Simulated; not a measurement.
Reactions of CH6BrNSi, SMILES `C[SiH](N)Br`.

Program: an electronic-structure code. Geometries: PBE0-D4/def2-TZVP. ΔE: electronic, gas phase. CCSD(T)/CBS is the MP2 limit (def2-TZVPP, def2-QZVPP) plus CCSD(T) − MP2 in def2-TZVPP, frozen cores. This one scheme is used for every species. Functionals use def2-TZVPP. def2 core potentials past Kr. For Br, Sn outer-core shells are correlated without core-valence functions, which leaves a few kJ/mol of doubt a bond. Scalar relativity is left out up to krypton. One conformer a species, not always the lowest.

| reaction | CCSD(T)/CBS(def2) (eV) |
| --- | --- |
| `C[SiH](N)Br` + H₂O → `C[SiH](N)O` + HBr | ? |
| `C[SiH](N)Br` + `F[SiH2]N([SiH3])[SiH3]` → `N[SiH]([SiH3])Br` + `CN([SiH3])[SiH2]F` | 1.54 |
| `C[SiH](N)Br` + `OCBF` → `C[SiH2]N` + `OCB(F)Br` | ? |
| `C[SiH](N)Br` + CH₃NH₂ → `CN[SiH](C)N` + HBr | 0.52 |
| `C[SiH](N)Br` + `F[SiH2]Cl` → `C[SiH2]Br` + `N[SiH](F)Cl` | -0.11 |
| `C[SiH](N)Br` + `FC[NH][SnH3]` → `N[SiH](Br)CF` + `C[NH][SnH3]` | 0.88 |

Q: Fill in the missing values. (An estimate is asked.)

A: The calculation gave: `C[SiH](N)Br` + H₂O → `C[SiH](N)O` + HBr: +0.09 eV; `C[SiH](N)Br` + `OCBF` → `C[SiH2]N` + `OCB(F)Br`: +0.36 eV.

Largest T1 diagnostic: 0.013, for `FC[NH][SnH3]`.

Wall times of runs on species here (2 to 15 atoms): PBE0-D4/def2-TZVPP single point (18 runs), 0.2 to 4.6 s each; PBE0-D4/def2-TZVP vibrational analysis (12 runs), 0.8 s to 3.6 min each. They ran on 2 to 4 threads of various AMD EPYC, Arm Neoverse and Intel Xeon processors (where recorded). Some hosts were shared with other jobs. The program was a development build.
